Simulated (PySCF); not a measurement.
C4H12NSi, charge +1, singlet, geometry from GFN2-xTB (a state made from the parent by changing its charge); B3LYP/3-21G (PySCF).

PySCF was given this input:
```python
from pyscf import gto, scf, dft

mol = gto.M(
    atom='''
C    -1.85054002   -1.49694843    0.53962440
C    -1.36655160   -0.60559886   -0.59525457
N    -0.09604939    0.06539479   -0.26268626
Si   -0.10197522    1.58472816    0.44095017
C     1.07553942   -0.76566809   -0.54633143
C     2.38772143   -0.15034967   -0.10530677
H    -2.02082288   -0.91317112    1.44114347
H    -1.13470117   -2.28218778    0.76423659
H    -2.78623798   -1.96820520    0.25328311
H    -2.12844439    0.14431490   -0.81826992
H    -1.20561781   -1.19962182   -1.49655754
H    -1.42609854    2.16591842    0.54986807
H     1.10945133    2.23061876    0.89360623
H     0.93704022   -1.72898566   -0.04857817
H     1.09968035   -0.94815587   -1.62538904
H     3.19866196   -0.83037726   -0.35411053
H     2.57454828    0.78962528   -0.62161793
H     2.40552400    0.00766015    0.97149718
''',
    basis='3-21g',
    charge=1,
    verbose=4,
)

mf = dft.RKS(mol)
mf.xc = 'b3lyp'
mf.kernel()
mf.analyze()
```

What the program printed (banner, timings and long lists left out):

```
PySCF version 2.14.0

[INPUT] verbose = 4
[INPUT] num. atoms = 18
[INPUT] num. electrons = 56
[INPUT] charge = 1
[INPUT] spin (= nelec alpha-beta = 2S) = 0
[INPUT] symmetry False subgroup None
[INPUT] Mole.unit = angstrom
[INPUT] Symbol           X                Y                Z      unit          X                Y                Z       unit  Magmom
[...]
nuclear repulsion = 313.873734082863
number of shells = 56
number of NR pGTOs = 138
number of NR cGTOs = 82
basis = 3-21g
ecp = {}

******** <class 'pyscf.dft.rks.RKS'> ********
method = RKS
initial guess = minao
damping factor = 0
level_shift factor = 0
DIIS = <class 'pyscf.scf.diis.CDIIS'>
diis_start_cycle = 1
diis_space = 8
diis_damp = 0
SCF conv_tol = 1e-09
SCF conv_tol_grad = None
SCF max_cycles = 50
direct_scf = True
direct_scf_tol = 1e-13
XC library pyscf.dft.libxc version 7.1.2
    S. Lehtola, C. Steigemann, M. J. T. Oliveira, and M. A. L. Marques,  SoftwareX 7, 1–5 (2018)
XC functionals = b3lyp
    P. J. Stephens, F. J. Devlin, C. F. Chabalowski, and M. J. Frisch,  J. Phys. Chem. 98, 11623 (1994)
radial grids:
    Treutler-Ahlrichs [JCP 102, 346 (1995); DOI:10.1063/1.469408] (M4) radial grids

becke partition: Becke, JCP 88, 2547 (1988); DOI:10.1063/1.454033
pruning grids: <function nwchem_prune>
grids dens level: 3
symmetrized grids: False
atomic radii adjust function: <function treutler_atomic_radii_adjust>
small_rho_cutoff = 0
Set gradient conv threshold to 3.16228e-05
Initial guess from minao.
tot grids = 207256
init E= -501.287454926832
[...]
cycle= 1 E= -500.906856524665  delta_E= 0.381  |g|= 0.385  |ddm|= 3.67
[...]
cycle= 2 E= -500.851503866641  delta_E= 0.0554  |g|= 0.59  |ddm|= 1.12
[...]
cycle= 3 E= -500.946116189648  delta_E= -0.0946  |g|= 0.211  |ddm|= 0.722
[...]
cycle= 4 E= -500.956791312714  delta_E= -0.0107  |g|= 0.0208  |ddm|= 0.203
[...]
cycle= 5 E= -500.956873177127  delta_E= -8.19e-05  |g|= 0.0074  |ddm|= 0.0256
[...]
cycle= 6 E= -500.956888650507  delta_E= -1.55e-05  |g|= 0.00194  |ddm|= 0.0101
[...]
cycle= 7 E= -500.956889495769  delta_E= -8.45e-07  |g|= 0.000502  |ddm|= 0.00172
[...]
cycle= 8 E= -500.956889571497  delta_E= -7.57e-08  |g|= 6.65e-05  |ddm|= 0.000645
[...]
cycle= 9 E= -500.956889572736  delta_E= -1.24e-09  |g|= 1.3e-05  |ddm|= 0.000105
[...]
cycle= 10 E= -500.956889572787  delta_E= -5.15e-11  |g|= 4.57e-06  |ddm|= 2.08e-05
[...]
Extra cycle  E= -500.956889572785  delta_E= 2.73e-12  |g|= 7.33e-06  |ddm|= 1.16e-05
converged SCF energy = -500.956889572785
**** SCF Summaries ****
Total Energy =                        -500.956889572784576
Nuclear Repulsion Energy =             313.873734082863166
One-electron Energy =                -1296.873218014031181
Two-electron Energy =                  482.042594358383440
Two-electron Coulomb Energy =          535.698983776888099
DFT Exchange-Correlation Energy =      -53.656389418504673
HOMO-LUMO gap [eV] =                     5.105061298630624
**** MO energy ****
[...]
 ** Mulliken pop on meta-lowdin orthogonal AOs  **
 ** Mulliken pop  **
 ** Mulliken atomic charges  **
charge of    0C =     -0.28923
charge of    1C =     -0.06743
charge of    2N =     -0.25582
charge of    3Si =      0.72220
charge of    4C =     -0.06326
charge of    5C =     -0.30160
charge of    6H =      0.10716
charge of    7H =      0.11410
charge of    8H =      0.13413
charge of    9H =      0.11958
charge of   10H =      0.13183
charge of   11H =      0.00495
charge of   12H =      0.01471
charge of   13H =      0.13158
charge of   14H =      0.13363
charge of   15H =      0.14179
charge of   16H =      0.11061
charge of   17H =      0.11106

WARN: System has nonzero charge 1; the dipole moment is origin-dependent.
Location of origin: [0. 0. 0.]

Dipole moment(X, Y, Z, Debye): -0.12066,  2.22786,  0.29286
```
